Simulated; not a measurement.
CH₃F₂ISn, SMILES `[CH3][Sn]([F])([F])[I]`. Total charge 0; spin multiplicity 1. Sn, I takes the def2 core potential.

```json
{"atom": "C1", "x (Å)": "1.109", "y (Å)": "-0.336", "z (Å)": "-0.467"}
{"atom": "Sn2", "x (Å)": "-0.762", "y (Å)": "0.188", "z (Å)": "0.360"}
{"atom": "F3", "x (Å)": "-1.944", "y (Å)": "-1.308", "z (Å)": "0.271"}
{"atom": "F4", "x (Å)": "-0.579", "y (Å)": "0.461", "z (Å)": "2.239"}
{"atom": "I5", "x (Å)": "-2.070", "y (Å)": "2.270", "z (Å)": "-0.606"}
{"atom": "H6", "x (Å)": "0.977", "y (Å)": "-0.558", "z (Å)": "-1.524"}
{"atom": "H7", "x (Å)": "1.472", "y (Å)": "-1.215", "z (Å)": "0.064"}
{"atom": "H8", "x (Å)": "1.797", "y (Å)": "0.498", "z (Å)": "-0.337"}
```

Question: What are the harmonic wavenumbers in cm⁻¹ at PBE0-D4/def2-TZVP (finite differences of forces, unscaled)? (Best estimate.)

Answer: Computed: 46, 91, 108, 130, 154, 178, 223, 548, 632, 632, 787, 791, 1224, 1441, 1445, 3080, 3189, 3192.

Question: Is this a minimum?

Answer: Yes, all 18 modes are real.

Question: Give the ideal-gas thermochemistry at 298.15 K and 1 bar (rigid rotor, harmonic oscillator; point group Cs, symmetry number 1).

Answer: Zero-point energy 107.0 kJ/mol; H(298) − E = 131.2 kJ/mol; entropy 403.4 J/(mol·K), of which translation 179.9, rotation 124.8, vibration 98.8; G(298) − E = 10.9 kJ/mol. Modes under 100 cm⁻¹ are hindered rotations or soft bends, so the harmonic entropy is rough.

Question: And at 400, 500, 600, 800 and 1000 K?

Answer: 
```json
{"T (K)": "400", "H − E (kJ/mol)": "142.9", "S (J/mol/K)": "437.2", "G − E (kJ/mol)": "-32.0"}
{"T (K)": "500", "H − E (kJ/mol)": "155.4", "S (J/mol/K)": "465.1", "G − E (kJ/mol)": "-77.1"}
{"T (K)": "600", "H − E (kJ/mol)": "168.7", "S (J/mol/K)": "489.3", "G − E (kJ/mol)": "-124.9"}
{"T (K)": "800", "H − E (kJ/mol)": "197.0", "S (J/mol/K)": "529.9", "G − E (kJ/mol)": "-227.0"}
{"T (K)": "1000", "H − E (kJ/mol)": "226.9", "S (J/mol/K)": "563.3", "G − E (kJ/mol)": "-336.4"}
```

Question: Rotational constants (cm⁻¹)?

Answer: 0.09244, 0.02391, 0.02355.

Wall-clock times of runs on this molecule (8 atoms): PBE0-D4/def2-TZVP relaxation, 30 s; PBE0-D4/def2-TZVP vibrational analysis, 2.1 min. They ran on 4 threads of Arm Neoverse V2. The hosts were shared, and the program was a development build.
